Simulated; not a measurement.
Program: an electronic-structure code. Geometries: PBE0-D4/def2-TZVP. ΔE: electronic, gas phase. CBS: MP2 limit from def2 TZ/QZ plus the TZ coupled-cluster correction, frozen cores. DFT in def2-TZVPP. B3LYP here is the variant with VWN-RPA as its local correlation; programs differ in this. For Ga outer-core shells are correlated without core-valence functions, which leaves a few kJ/mol of doubt a bond. Scalar relativity is left out up to krypton. One conformer a species, not always the lowest.

`FC(F)(F)COBCl` + `[BH2][GaH2]` → `BBCl` + `FC(F)(F)C[O][GaH2]`  (redistribution)

`FC(F)(F)COBCl`:

```xyz
11

F     1.645    1.121    1.645
C     0.637    1.087    0.766
F     0.700    2.188    0.022
F    -0.509    1.123    1.452
C     0.742   -0.174   -0.068
O    -0.303   -0.221   -1.000
B    -1.334   -1.071   -0.850
Cl   -2.618   -1.021   -2.030
H     0.726   -1.029    0.614
H     1.695   -0.148   -0.600
H    -1.382   -1.856    0.049
```

`[BH2][GaH2]`:

Cartesian coordinates in Å:
```
B 0.232 -0.171 1.061
Ga -0.205 0.150 -0.931
H 0.639 0.703 1.773
H 0.095 -1.243 1.580
H -1.634 0.598 -1.419
H 0.873 -0.037 -2.065
```

`BBCl`:

Z-matrix (Å, degrees):
```
B
B 1 1.654
H 1 1.198 2 121.6
H 1 1.198 2 121.7 3 179.5
Cl 2 1.753 1 117.9 3 -89.7
H 2 1.196 1 126.1 3 90.3
```

`FC(F)(F)C[O][GaH2]`:

```xyz
11

F    -0.265   -2.141    0.812
C    -0.813   -1.174    0.078
F    -2.117   -1.444   -0.050
F    -0.263   -1.251   -1.150
C    -0.606    0.203    0.679
O     0.740    0.514    0.750
Ga    1.640    1.217   -0.642
H    -1.193    0.899    0.062
H    -1.047    0.185    1.682
H     3.178    1.195   -0.440
H     0.747    1.797   -1.783
```

```tsv
level	ΔE (kJ/mol)
B3LYP-D4	55.4
BHLYP-D4	56.0
PBE	59.7
PBE0	61.4
BHLYP	58.7
SCS-MP2/def2-TZVPP	54.4
CCSD(T)/def2-TZVPP	57.9
MP2/def2-QZVPP	55.7
```

Q: What does CCSD(T)/CBS give? (An estimate is asked.)

A: The calculation gave: +57.8 kJ/mol. The listed levels differ from it by -2.4, -1.8, 1.9, 3.6, 0.9, -3.4, 0.1, -2.1 kJ/mol.

Largest T1 diagnostic among the species: 0.014.

At CCSD(T), def2-SVP lies +5.3 kJ/mol from the extrapolated value and def2-TZVPP +0.1 kJ/mol. Leaving LDA and LC-ωPBE aside and taking each functional with its dispersion term where it has one, the values, not all of them listed here, spread over 7.8 kJ/mol, from BLYP-D4 to ωB97M-V. LDA lies +7.8 kJ/mol from PBE without D4.

CCSD(T)/CBS has its own doubt, a few kJ/mol and more with outer-core shells, so smaller differences from it don't rank the levels.

Wall times of runs on species here (6 to 11 atoms): BLYP-D4/def2-TZVPP single point (4 runs), 1.2 to 4.7 s each on 2 to 4 threads, plus one NVIDIA H100 GPU for one of the runs; CCSD(T)/def2-SVP single point (4 runs), 0.6 to 27 s each on 2 to 4 threads, plus one NVIDIA H100 GPU for one of the runs; MP2/def2-QZVPP single point (4 runs), 6 to 36 s each on 2 to 4 threads, plus one NVIDIA H100 GPU for one of the runs; PBE0-D4/def2-TZVP relaxation (4 runs), 8 s to 2 min each on 2 to 4 threads, plus one NVIDIA H100 GPU for one of the runs. They ran on Arm Neoverse V1 or Arm Neoverse V2 (where recorded). Some hosts and some GPUs were shared, so the times are rough. The program was a development build.
